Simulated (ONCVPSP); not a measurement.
## Transferability test, ONCV potential for cadmium

* Element: cadmium (Cd)
* Generator: ONCVPSP 4.0.1
* Type: optimised norm-conserving Vanderbilt (ONCV)
* Functional: PBE
* Relativity: scalar-relativistic
* Frozen core: [Kr] 4d10
* Valence charge: 2
* Reference configuration: 5s1 (charge +1)
* Partial waves: 5s: rc 2.30 bohr, ncon 4, nbas 7, qcut 2.3 1/bohr, 3 projectors, debl 3 Ha; p scattering state at 0.04 Ha: rc 2.10 bohr, ncon 4, nbas 9, qcut 4.6 1/bohr, local; d scattering state at 0.42 Ha: rc 2.20 bohr, ncon 4, nbas 7, qcut 3.7 1/bohr, 2 projectors, debl 0.4 Ha
* Local potential: the p channel
* Core correction: none

In the p channel the program set the typed energies aside and used 0.050 Ha.

Energies are relative to the spin-unpolarised reference configuration 5s1; without spin polarisation the order of configurations can differ from experiment. Not all tests gave a result: 1 of 4 tests not solved or not reliable.

```
valence configuration  charge  ΔE all-electron (eV)  error AE − PS (meV)
                  5s2       0                -9.273                 +107
                5s1.5    +0.5                -5.562                  +38
              5s1 5p1       0                -4.607                 +133
```

Levels in the configuration 5s1.5:

```
level  all-electron (eV)  pseudo (eV)
   5s             -9.232       -9.355
```

Note: ghosts flagged at negative energy: d at -16.8 eV; GHOST(+) flagged for s at 255.6 eV. A true bound ghost makes a file unfit for plane-wave use.

The ONCVPSP run behind this took 2.6 s of wall time on one thread (processor not recorded).
